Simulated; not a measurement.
## Nudged elastic band run: Cl$_{2}$F$_{2}$H$_{3}$In

Input:

```yaml
crystal:
  periodic: [false, false, false]
  atoms:
    - { symbol: In, position_ang: [-0.570806, 0.032735, -1.021944] }
    - { symbol: H, position_ang: [0.699539, 1.186061, -0.540057] }
    - { symbol: Cl, position_ang: [0.074553, -1.888355, -2.257595] }
    - { symbol: Cl, position_ang: [-2.815758, 0.779888, -1.174449] }
    - { symbol: H, position_ang: [0.272288, -0.466537, 1.517718] }
    - { symbol: F, position_ang: [-0.552046, -0.856995, 1.147703] }
    - { symbol: H, position_ang: [1.368929, 0.83644, 0.741698] }
    - { symbol: F, position_ang: [1.5234, 0.376762, 1.587026] }
basis:
  gaussian: { orbitals: def2-SVP }
hamiltonian:
  xc: blyp
  dispersion: d4
neb:
  order_check: false
  images: 5
  f_tol: 0.05
  max_iterations: 60
  final_atoms:
    - { symbol: In, position_ang: [-0.60575657, -0.48587319, -0.28937446] }
    - { symbol: H, position_ang: [0.98763866, 1.97637728, -0.97988306] }
    - { symbol: Cl, position_ang: [0.7635612, -1.62832931, -1.81950232] }
    - { symbol: Cl, position_ang: [-2.13116628, 1.27459236, -0.59891901] }
    - { symbol: H, position_ang: [-0.05243391, -0.84898033, 1.88350392] }
    - { symbol: F, position_ang: [-1.08195995, -1.65821048, 1.37344417] }
    - { symbol: H, position_ang: [1.5171156, 1.46287886, -1.19362502] }
    - { symbol: F, position_ang: [0.60310024, -0.0924562, 1.62445577] }
  initial_path:
    images:
      - { positions_ang: [[-0.570806, 0.032735, -1.021944], [0.699539, 1.186061, -0.540057], [0.074553, -1.888355, -2.257595], [-2.815758, 0.779888, -1.174449], [0.272288, -0.466537, 1.517718], [-0.552046, -0.856995, 1.147703], [1.368929, 0.83644, 0.741698], [1.5234, 0.376762, 1.587026]] }
      - { positions_ang: [[-0.62465369, -0.00681163, -0.99530508], [0.78139441, 1.2402387, -0.48173691], [0.13407684, -1.84724394, -2.21900871], [-2.8216457, 0.77905171, -1.19144867], [0.31628277, -0.46155568, 1.52943225], [-0.60276824, -0.84635994, 1.19874012], [1.32564021, 0.84159644, 0.63701541], [1.4917724, 0.30108334, 1.52241159]] }
      - { positions_ang: [[-0.67850139, -0.04635826, -0.96866617], [0.86324981, 1.2944164, -0.42341681], [0.19360068, -1.80613289, -2.18042243], [-2.8275334, 0.77821541, -1.20844833], [0.36027755, -0.45657435, 1.54114649], [-0.65349047, -0.83572488, 1.24977724], [1.28235141, 0.84675288, 0.53233282], [1.4601448, 0.22540468, 1.45779718]] }
      - { positions_ang: [[-0.73234908, -0.08590488, -0.94202725], [0.94510522, 1.3485941, -0.36509672], [0.25312453, -1.76502183, -2.14183614], [-2.8334211, 0.77737912, -1.225448], [0.40427232, -0.45159303, 1.55286074], [-0.70421271, -0.82508981, 1.30081437], [1.23906262, 0.85190932, 0.42765023], [1.4285172, 0.14972603, 1.39318277]] }
      - { positions_ang: [[-0.69015157, -0.21922765, -0.72447632], [0.95928303, 1.55785516, -0.5700255], [0.42327008, -1.71945766, -2.03439153], [-2.59933616, 0.94311686, -1.016605], [0.25203691, -0.58405546, 1.66307513], [-0.83012845, -1.1027967, 1.3250243], [1.33174695, 1.05556584, -0.11277485], [1.15337822, 0.06899862, 1.47027377]] }
      - { positions_ang: [[-0.64795407, -0.35255042, -0.50692539], [0.97346085, 1.76711622, -0.77495428], [0.59341564, -1.67389348, -1.92694693], [-2.36525122, 1.10885461, -0.80776201], [0.0998015, -0.7165179, 1.77328953], [-0.9560442, -1.38050359, 1.34923424], [1.42443127, 1.25922235, -0.65319993], [0.87823923, -0.01172879, 1.54736477]] }
      - { positions_ang: [[-0.60575657, -0.48587319, -0.28937446], [0.98763866, 1.97637728, -0.97988306], [0.7635612, -1.62832931, -1.81950232], [-2.13116628, 1.27459236, -0.59891901], [-0.05243391, -0.84898033, 1.88350392], [-1.08195995, -1.65821048, 1.37344417], [1.5171156, 1.46287886, -1.19362502], [0.60310024, -0.0924562, 1.62445577]] }
```

Run as:

```bash
$ dft run input.yaml --threads 2 --pin off --max-ram 3072MiB --backend cpu --events-out ev --progress --plain --runs-dir out
```

Output, in part (warnings, iteration lines, the closing report on the highest movable image, with atoms numbered from 0):

```
NEB end point (image 0): max|allowed force component| = 2.407e-2 eV/Å (the criterion of neb.relax_end_points is 1.000e-2)
NEB end point (image 6): max|allowed force component| = 1.644e-2 eV/Å (the criterion of neb.relax_end_points is 1.000e-2)
NEB iter   1: max|band force component| = 2.769e0 eV/Å  barrier→ = 0.7702 eV  barrier← = 1.0471 eV  Δτ_max = 0.2000 Å  (189 SCF iters)
NEB iter   2: max|band force component| = 1.503e0 eV/Å  barrier→ = 0.5897 eV  barrier← = 0.8666 eV  Δτ_max = 0.2000 Å  (175 SCF iters)
NEB iter   3: max|band force component| = 1.784e0 eV/Å  barrier→ = 0.5843 eV  barrier← = 0.8612 eV  Δτ_max = 0.1925 Å  (163 SCF iters)
NEB iter   4: max|band force component| = 8.097e-1 eV/Å  barrier→ = 0.6098 eV  barrier← = 0.8866 eV  Δτ_max = 0.1929 Å  (156 SCF iters)
NEB iter   5: max|band force component| = 1.713e0 eV/Å  barrier→ = 0.6621 eV  barrier← = 0.9389 eV  Δτ_max = 0.1016 Å  (158 SCF iters)
NEB iter   6: max|band force component| = 3.871e-1 eV/Å  barrier→ = 0.6373 eV  barrier← = 0.9142 eV  CI = image 2  Δτ_max = 0.1619 Å  (144 SCF iters)
NEB iter   7: max|band force component| = 2.864e-1 eV/Å  barrier→ = 0.5825 eV  barrier← = 0.8594 eV  CI = image 2  Δτ_max = 0.0810 Å  (146 SCF iters)
NEB iter   8: max|band force component| = 6.178e-1 eV/Å  barrier→ = 0.5701 eV  barrier← = 0.8470 eV  CI = image 2  Δτ_max = 0.0408 Å  (142 SCF iters)
NEB iter   9: max|band force component| = 2.929e-1 eV/Å  barrier→ = 0.5598 eV  barrier← = 0.8367 eV  CI = image 2  Δτ_max = 0.0728 Å  (142 SCF iters)
NEB iter  10: max|band force component| = 3.996e-1 eV/Å  barrier→ = 0.5131 eV  barrier← = 0.7900 eV  CI = image 2  Δτ_max = 0.0820 Å  (144 SCF iters)
NEB iter  11: max|band force component| = 5.721e-1 eV/Å  barrier→ = 0.4308 eV  barrier← = 0.7077 eV  CI = image 2  Δτ_max = 0.0824 Å  (143 SCF iters)
NEB iter  12: max|band force component| = 6.512e-1 eV/Å  barrier→ = 0.3429 eV  barrier← = 0.6198 eV  CI = image 2  Δτ_max = 0.0806 Å  (144 SCF iters)
NEB iter  13: max|band force component| = 4.068e-1 eV/Å  barrier→ = 0.2776 eV  barrier← = 0.5544 eV  CI = image 2  Δτ_max = 0.1612 Å  (143 SCF iters)
NEB iter  14: max|band force component| = 4.122e-1 eV/Å  barrier→ = 0.2967 eV  barrier← = 0.5736 eV  CI = image 2  Δτ_max = 0.1216 Å  (145 SCF iters)
NEB iter  15: max|band force component| = 1.656e-1 eV/Å  barrier→ = 0.2902 eV  barrier← = 0.5671 eV  CI = image 2  Δτ_max = 0.0264 Å  (143 SCF iters)
NEB iter  16: max|band force component| = 8.828e-2 eV/Å  barrier→ = 0.2867 eV  barrier← = 0.5636 eV  CI = image 2  Δτ_max = 0.0763 Å  (146 SCF iters)
NEB iter  17: max|band force component| = 1.163e-1 eV/Å  barrier→ = 0.2839 eV  barrier← = 0.5608 eV  CI = image 2  Δτ_max = 0.0382 Å  (146 SCF iters)
NEB iter  18: max|band force component| = 6.097e-2 eV/Å  barrier→ = 0.2817 eV  barrier← = 0.5586 eV  CI = image 2  Δτ_max = 0.0384 Å  (147 SCF iters)
NEB iter  19: max|band force component| = 8.956e-2 eV/Å  barrier→ = 0.2792 eV  barrier← = 0.5561 eV  CI = image 2  Δτ_max = 0.0191 Å  (145 SCF iters)
NEB iter  20: max|band force component| = 7.650e-2 eV/Å  barrier→ = 0.2781 eV  barrier← = 0.5550 eV  CI = image 2  Δτ_max = 0.0192 Å  (149 SCF iters)
NEB iter  21: max|band force component| = 4.735e-2 eV/Å  barrier→ = 0.2771 eV  barrier← = 0.5540 eV  CI = image 2  Δτ_max = 0.0191 Å  (149 SCF iters)
NEB iter  22: max|band force component| = 5.450e-2 eV/Å  barrier→ = 0.2762 eV  barrier← = 0.5531 eV  CI = image 2  Δτ_max = 0.0382 Å  (31 SCF iters)
NEB iter  23: max|band force component| = 4.288e-2 eV/Å  barrier→ = 0.2747 eV  barrier← = 0.5516 eV  CI = image 2  Δτ_max = 0.0382 Å  (150 SCF iters)
NEB iter  24: max|band force component| = 9.595e-2 eV/Å  barrier→ = 0.2736 eV  barrier← = 0.5504 eV  CI = image 2  Δτ_max = 0.0763 Å  (29 SCF iters)
NEB iter  25: max|band force component| = 7.476e-2 eV/Å  barrier→ = 0.2724 eV  barrier← = 0.5493 eV  CI = image 2  Δτ_max = 0.0661 Å  (139 SCF iters)
NEB iter  26: max|band force component| = 8.045e-2 eV/Å  barrier→ = 0.2718 eV  barrier← = 0.5486 eV  CI = image 2  Δτ_max = 0.0332 Å  (139 SCF iters)
NEB iter  27: max|band force component| = 7.563e-2 eV/Å  barrier→ = 0.2713 eV  barrier← = 0.5482 eV  CI = image 2  Δτ_max = 0.0166 Å  (147 SCF iters)
NEB iter  28: max|band force component| = 3.205e-2 eV/Å  barrier→ = 0.2711 eV  barrier← = 0.5480 eV  CI = image 2  Δτ_max = 0.0330 Å  (252 SCF iters)
NEB iter  29: max|band force component| = 7.831e-2 eV/Å  barrier→ = 0.2713 eV  barrier← = 0.5482 eV  CI = image 2  Δτ_max = 0.0330 Å  (30 SCF iters)
NEB iter  30: max|band force component| = 1.022e-1 eV/Å  barrier→ = 0.2709 eV  barrier← = 0.5478 eV  CI = image 2  Δτ_max = 0.0165 Å  (146 SCF iters)
NEB iter  31: max|band force component| = 7.393e-2 eV/Å  barrier→ = 0.2708 eV  barrier← = 0.5477 eV  CI = image 2  Δτ_max = 0.0166 Å  (149 SCF iters)
NEB iter  32: max|band force component| = 5.319e-2 eV/Å  barrier→ = 0.2708 eV  barrier← = 0.5477 eV  CI = image 2  Δτ_max = 0.0164 Å  (134 SCF iters)
NEB iter  33: max|band force component| = 3.056e-2 eV/Å  barrier→ = 0.2708 eV  barrier← = 0.5477 eV  CI = image 2  Δτ_max = 0.0000 Å  (265 SCF iters)
Total energy: -35690.32664121 eV, -1311.5953122922 hartree
Atom 0 at    -0.619919    -0.200802    -0.896900 Å, force    -0.000203    -0.000288    -0.000120 eV/Å
Atom 1 at     0.836041     1.020838    -0.445218 Å, force     0.000441     0.000013     0.000642 eV/Å
Atom 2 at     0.163266    -1.863831    -2.376623 Å, force    -0.000061     0.000125     0.000024 eV/Å
Atom 3 at    -2.641889     1.001332    -1.084294 Å, force     0.000098     0.000027     0.000052 eV/Å
Atom 4 at     0.410818    -0.300637     1.554191 Å, force    -0.000651    -0.000154    -0.000947 eV/Å
Atom 5 at    -0.472610    -0.959814     1.104890 Å, force     0.000213    -0.000167     0.000506 eV/Å
Atom 6 at     1.082853     0.841503     0.482051 Å, force    -0.000330     0.000372    -0.001616 eV/Å
Atom 7 at     1.241540     0.461411     1.662004 Å, force     0.000494     0.000072     0.001459 eV/Å
Dipole moment:     0.203877     0.188979     0.024397 e Å
```

The run converged. The band force fell under the threshold earlier too, but the program's further tests of the path sent the band on. A vibrational analysis at the climbing image gives one clearly imaginary mode, 782i cm⁻¹: a first-order saddle point. The orbitals stay closed-shell, which can raise the energy where a bond breaks towards radicals; this wasn't checked here.

Final band (atoms are numbered from 1 in the order of the input):

```json
{"image": "0", "path coordinate (Å)": "0.00", "energy (kJ/mol)": "0.0", "In1–H2 (Å)": "1.78", "H5–F6 (Å)": "0.98", "H7–F8 (Å)": "0.97"}
{"image": "1", "path coordinate (Å)": "0.45", "energy (kJ/mol)": "2.0", "In1–H2 (Å)": "1.79", "H5–F6 (Å)": "1.00", "H7–F8 (Å)": "0.99"}
{"image": "2", "path coordinate (Å)": "0.89", "energy (kJ/mol)": "26.1", "In1–H2 (Å)": "1.95", "H5–F6 (Å)": "1.19", "H7–F8 (Å)": "1.25"}
{"image": "3", "path coordinate (Å)": "1.90", "energy (kJ/mol)": "0.5", "In1–H2 (Å)": "2.44", "H5–F6 (Å)": "1.55", "H7–F8 (Å)": "1.90"}
{"image": "4", "path coordinate (Å)": "2.90", "energy (kJ/mol)": "-13.2", "In1–H2 (Å)": "2.67", "H5–F6 (Å)": "1.48", "H7–F8 (Å)": "2.12"}
{"image": "5", "path coordinate (Å)": "3.91", "energy (kJ/mol)": "-25.0", "In1–H2 (Å)": "3.01", "H5–F6 (Å)": "1.41", "H7–F8 (Å)": "2.62"}
{"image": "6", "path coordinate (Å)": "4.92", "energy (kJ/mol)": "-26.7", "In1–H2 (Å)": "3.01", "H5–F6 (Å)": "1.41", "H7–F8 (Å)": "3.35"}
```

Time of the run: 4.5 min on 2 threads of Intel(R) Xeon(R) Platinum 8488C (Sapphire Rapids), on a shared host, peak memory 0.16 GiB.
